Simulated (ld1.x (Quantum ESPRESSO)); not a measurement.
**U PAW: all-electron and pseudo phase curves**

- Element: U (Z = 92)
- Generator: ld1.x (Quantum ESPRESSO) 7.5
- Type: PAW
- Functional: PBE
- Relativity: scalar-relativistic
- Frozen core: [Xe] 4f14 5d10
- Valence charge: 14
- Reference configuration: 5f3 6s2 6p6 6d1 7s1 7p1
- Partial waves: 6s (bound): rcut 2.50, rcutus 3.05 bohr; 7s (bound): rcut 2.50, rcutus 3.05 bohr; 6p (bound): rcut 3.35, rcutus 3.70 bohr; 7p (bound): rcut 3.35, rcutus 3.70 bohr; 6d (bound): rcut 2.30, rcutus 2.60 bohr; 6d channel at 0.35 Ry: rcut 2.30, rcutus 2.60 bohr; 5f (bound): rcut 1.10, rcutus 1.25 bohr; 5f channel at 0.85 Ry: rcut 1.10, rcutus 1.25 bohr
- Local potential: all-electron potential smoothed inside 1.20 bohr (lloc = -1)
- Core correction: a·sin(br)/r model core, default radius (core density twice the valence density)
- Augmentation charge: PSQ, inside the norm-conserving radii

The phase is arctan(r·u′/u) with u = r·R(r), unwrapped; energies in Ry, scanned from -6 to 5 Ry. A pole is an energy at which the radial function vanishes at the test radius. The pseudo phase is shifted by a multiple of π to meet the all-electron one at the reference energy, and phase errors are pseudo minus all-electron; the curves can meet again beyond the range given. Levels narrower than the energy grid can be missing from the lists of poles. Where the grid stepped over a known ghost or core level, its pole and its step of π were put in at the level’s energy.

| channel | radius (bohr) | reference energy (Ry) | poles, all-electron | poles, pseudo | unbroken range about the reference energy with phases within 0.05 rad | phase error 1 Ry above the reference energy (rad) |
| --- | --- | --- | --- | --- | --- | --- |
| s | 3.99 | -0.37 | -3.61, 0.45, 4.53 | -3.61, 0.48 | below 1.5 | +0.009 |
| p | 3.99 | -0.13 | -1.78, 1.45 | -1.78, 2.03 | -1.8 to 0.1 | +0.083 |
| d | 3.99 | -0.25 | 0.05, 3.07 | -0.42, 0.05, 3.09 | -0.4 to 4.9 | +0.000 |
| f | 3.99 | -0.35 | -0.32, 1.99 | -0.32, 1.99 | the whole range | +0.000 |

Note: ghost state, extra bound levels that the all-electron valence spectrum of the same l lacks: d at -5.8 eV (s, p not tested). A true bound ghost makes a file unfit for plane-wave use. Its overlap operator is not positive definite in a basis up to 400 Ry (lowest eigenvalue s -0.16, p -1.24), so the file is unfit for use: the generalised eigenproblem breaks down once the basis is large enough, and its test numbers describe a broken file.

Phases in the s channel:

```
E (Ry)  all-electron  pseudo
 -6.00         1.463   1.463
 -5.74         1.460   1.460
 -5.48         1.457   1.457
 -5.22         1.454   1.454
 -4.96         1.450   1.450
 -4.70         1.446   1.446
 -4.44         1.442   1.442
 -4.18         1.437   1.437
 -3.92         1.431   1.431
 -3.66         1.409   1.409
 -3.40        -1.718  -1.718
 -3.14        -1.728  -1.727
 -2.88        -1.737  -1.737
 -2.62        -1.748  -1.748
 -2.36        -1.762  -1.761
 -2.10        -1.779  -1.778
 -1.84        -1.801  -1.800
 -1.58        -1.832  -1.831
 -1.32        -1.880  -1.878
 -1.06        -1.963  -1.961
 -0.80        -2.148  -2.146
 -0.54        -2.801  -2.798
 -0.28        -4.098  -4.098
 -0.02        -4.504  -4.501
  0.24        -4.646  -4.641
  0.50        -4.724  -4.717
  0.76        -4.781  -4.769
  1.02        -4.832  -4.814
  1.28        -4.891  -4.861
  1.54        -4.972  -4.918
  1.80        -5.119  -5.000
  2.06        -5.497  -5.147
  2.32        -6.603  -5.505
  2.58        -7.341  -6.484
  2.84        -7.572  -7.259
  3.10        -7.674  -7.523
  3.36        -7.733  -7.640
  3.62        -7.773  -7.706
  3.88        -7.802  -7.749
  4.14        -7.825  -7.780
  4.40        -7.845  -7.805
  4.66        -7.863  -7.825
  4.92        -7.880  -7.842
```

The phases are scanned on a grid, which can step over a narrow ghost, so a range of agreement may be shorter than given.

Cost: the calculation behind this took 3.1 s on one thread (processor not recorded).
